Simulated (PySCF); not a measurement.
Work out the structure from these simulated measurements.

Formula: C5H12FGaO.

- Triplet: lowest triplet excitation (Tamm–Dancoff): 5.89 eV [TDA PBE0/def2-SVPD]
- UV, strongest line: among the 10 lowest singlet transitions: S3 at 6.90 eV (180 nm, f = 0.075) [TDDFT PBE0/def2-SVPD]
- Rotational structure: rotational constants A, B, C: 1.957, 0.816, 0.618 GHz [PBE0-D3(BJ)/def2-SVP]
- NMR, other nuclei: isotropic shieldings of nuclei other than C and H, by class: 271 (1 O), 408 (1 F), 1448 (1 Ga) ppm [GIAO KT3/pcSseg-1]
- 1H NMR: chemical shifts (computed TMS as zero) by class: 4.55 (1 H), 4.52 (3 H), 4.23 (1 H), 4.02 (1 H), 3.72 (1 H), 3.64 (1 H), 2.21 (1 H), 1.86 (1 H), 1.85 (1 H), 1.83 (1 H) ppm [GIAO KT3/pcSseg-1]
- XPS: C1s 291.4, C1s 291.5, C1s 292.8, C1s 292.9, C1s 293.3, O1s 539.5, F1s 692.9 eV [ΔSCF SCAN, pcX-2 on the ionised atom, pcseg-1 elsewhere, spin-free X2C]
- 13C NMR: chemical shifts (computed TMS as zero) by class: 80.2 (1 C), 79.3 (1 C), 72.6 (1 C), 29.4 (1 C), 27.4 (1 C) ppm [GIAO KT3/pcSseg-1]

Gas-phase values; electronic properties from PySCF, density fitting. Levels stand in brackets. One conformer (not necessarily the lowest) at the PBE0-D3(BJ)/def2-SVP geometry, without solvent, vibrations or thermal averaging. Relativistic effects, spin–orbit coupling among them, are left out (core-ionisation runs apart) although an element past zinc is present. NMR classes are plain means over equivalent atoms (diastereotopic ones count apart unless rotation or inversion swaps them), as if these changed places fast.

Problem. What is the compound? Reason from the data.

Solution. Numbering: `[F:1][CH2:2][C@H:3]1[CH2:4][CH2:5][CH2:6][O+:7]1[GaH3-:8]`. 5 carbons fall into 5 classes; from least to most shielded: ring sp3 carbon bound to oxygen [C3] (80.2 ppm), sp3 C–F carbon [C2] (79.3 ppm), ring sp3 carbon bound to oxygen [C6] (72.6 ppm), ring CH2 carbon [C4] (29.4 ppm), ring CH2 carbon [C5] (27.4 ppm). Hydrogen classes from least to most shielded: 1 H on an sp3 C–F carbon, C2 (4.55 ppm), 3 H on a gallium bonded to O and 3 H, Ga8 (4.52 ppm), 1 H on an sp3 carbon bound to oxygen, C3 (4.23 ppm), 1 H on an sp3 carbon bound to oxygen, C6 (4.02 ppm), 1 H on an sp3 C–F carbon, C2 (3.72 ppm), 1 H on an sp3 carbon bound to oxygen, C6 (3.64 ppm), 1 H on a ring CH2 carbon, C4 (2.21 ppm), 1 H on a ring CH2 carbon, C5 (1.86 ppm), 1 H on a ring CH2 carbon, C4 (1.85 ppm), 1 H on a ring CH2 carbon, C5 (1.83 ppm). The other shieldings belong to: 271 ppm, oxygen bonded to 2 C and Ga [O7]; 408 ppm, alkyl fluorine [F1]; 1448 ppm, gallium bonded to O and 3 H [Ga8]. The core levels belong to: C1s 291.4 eV, ring CH2 carbon [C4]; C1s 291.5 eV, ring CH2 carbon [C5]; C1s 292.8 eV, sp3 carbon bound to oxygen [C3]; C1s 292.9 eV, sp3 carbon bound to oxygen [C6]; C1s 293.3 eV, sp3 C–F carbon [C2]; O1s 539.5 eV, oxygen bonded to 2 C and Ga [O7]; F1s 692.9 eV, alkyl fluorine [F1]. No core level of Ga was computed. The optimised geometry has point group C1 and is an asymmetric top. Structure: `FC[C@H]1CCC[O+]1[GaH3-]`. Computed isomers that give other values at the same levels: `FC[C@H]1CC[O+]([GaH3-])C1` (rotational constant A: 3.113 GHz; this holds for the one conformer computed). The assignments are read from this structure; whether some other isomer fits the data as well wasn't checked. The mirror image fits equally. NMR values of atoms bound to Ga lack the spin–orbit term that these neighbours bring.

Time and hardware: 5 timed runs behind this (inputs of 20 atoms) needed 99 s to 17 min of wall time each (median 8.7 min), on one thread of Arm Neoverse N1 or Arm Neoverse V1. Of these: KT3/pcSseg-1 NMR shielding, 99 s; TDDFT PBE0/def2-SVPD, 8.7 min; PBE0-D3(BJ)/def2-SVP geometry optimisation (2 runs), 13 to 17 min each. The times give a sense of scale, and aren't a controlled comparison. The hosts were shared with other jobs.
